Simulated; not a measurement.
C6H8, SMILES `[CH2]C(=C)C([CH2])=C` (lower singlet) (charge 0, multiplicity 1). This singlet lies 0.09 eV below the relaxed triplet at the level frozen-core SC-NEVPT2@CASSCF(2e,2o)/cc-pVTZ.

Cartesian coordinates (Å):
SMILES: [CH2]C(=C)C([CH2])=C
```xyz
14

C     -0.0236     1.4637    -1.0980
C      0.1867     0.7151     0.0366
C      0.7070     1.1537     1.2318
C     -0.1867    -0.7151    -0.0366
C     -1.4739    -1.0333     0.3292
C      0.7905    -1.5840    -0.4631
H      0.2205     2.5180    -1.1335
H     -0.4445     1.0082    -1.9815
H      0.8301     0.4688     2.0571
H      1.0073     2.1843     1.3740
H     -1.8324    -2.0548     0.3063
H     -2.1575    -0.2605     0.6463
H      0.6046    -2.6475    -0.5468
H      1.7719    -1.2165    -0.7219
```
Charge 0, multiplicity 1.

The restricted HF start is unstable towards unrestricted orbitals.

Problem. Give the natural occupations of the active orbitals, the CASSCF energy and the corrected energy for frozen-core SC-NEVPT2@CASSCF(2e,2o)/cc-pVTZ // B3LYP-D3(BJ)/def2-TZVP.

Solution. 
```
Quantity                    Value
-------------------  ------------
natural occupations    1.36, 0.64
CASSCF energy        -231.8141 Ha
corrected energy     -232.7886 Ha
```
